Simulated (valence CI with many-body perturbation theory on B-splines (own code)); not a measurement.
Db⁴²⁺: electric-dipole lines

Computed by relativistic CI+MBPT: three valence electrons over a frozen Dirac-Fock core [Kr] 4d10 4f14, a basis of 11 s, 11 p, 9 d, 7 f, 5 g, 2 h, 1 i functions for each j, with the one-electron correlation potential Σ1, the two-electron term Σ2, the three-electron term Σ3, Breit, model QED; selected CI, second order for the rest (own B-spline code, finite nucleus).

The last digits are not significant, and no measured levels were compared; by estimate large intervals hold to a few tenths of a per cent, small ones and those within an open d or f shell to about a per cent. The list stops below the first excitations out of the core. The start configuration was taken from a lighter ion of the sequence.

Lines 1 to 9 of 9 in falling wavelength, among levels below 314.33 eV, chosen from the strongest by gf and those to the six lowest levels. Wavelengths and rates use the calculated energies. Electric multipoles are in the length gauge, E1 and E2 with the static RPA response of the core. Weak lines are less certain than strong ones. Lines between different terms over intervals too small for the method are left out, as are lines whose strength nearly cancels. The highest levels of a list are the least certain.

Levels are named by their leading jj configuration (3d3/2^4 stands for four electrons in 3d with j = 3/2), which in mixed levels can hold well under half, so a name can repeat and another be missing. Letters in brackets count levels of one name in rising energy.

| λ vac (Å) | Upper | Lower | A (s⁻¹) | S (a.u.) with core polarisation | S without |
| --- | --- | --- | --- | --- | --- |
| 155.3 | (5s^2 5p3/2) J=3/2 | (5s 5p1/2^2) J=1/2 | 5.43e+07 | 4.02e-04 | 4.64e-04 |
| 145.0 | (5s 5p1/2 5p3/2) J=3/2 [a] | (5s^2 5p3/2) J=3/2 | 4.05e+09 | 2.43e-02 | 2.85e-02 |
| 134.1 | (5s 5p1/2 5p3/2) J=5/2 | (5s^2 5p3/2) J=3/2 | 2.27e+10 | 1.62e-01 | 1.90e-01 |
| 128.4 | (5s 5p1/2^2) J=1/2 | (5s^2 5p1/2) J=1/2 | 5.17e+10 | 1.08e-01 | 1.26e-01 |
| 122.8 | (5s 5p1/2 5p3/2) J=3/2 [b] | (5s^2 5p3/2) J=3/2 | 3.22e+10 | 1.18e-01 | 1.37e-01 |
| 122.0 | (5s 5p1/2 5p3/2) J=1/2 | (5s^2 5p3/2) J=3/2 | 3.76e+10 | 6.73e-02 | 7.85e-02 |
| 47.35 | (5s 5p1/2 5p3/2) J=3/2 [a] | (5s^2 5p1/2) J=1/2 | 2.16e+10 | 4.53e-03 | 5.20e-03 |
| 44.71 | (5s 5p1/2 5p3/2) J=3/2 [b] | (5s^2 5p1/2) J=1/2 | 1.44e+12 | 2.55e-01 | 2.93e-01 |
| 44.60 | (5s 5p1/2 5p3/2) J=1/2 | (5s^2 5p1/2) J=1/2 | 2.20e+12 | 1.92e-01 | 2.21e-01 |

Time and hardware: the calculation behind this needed 79 s on one thread of Intel Xeon Platinum 8488C (Sapphire Rapids). The host was shared with other jobs.
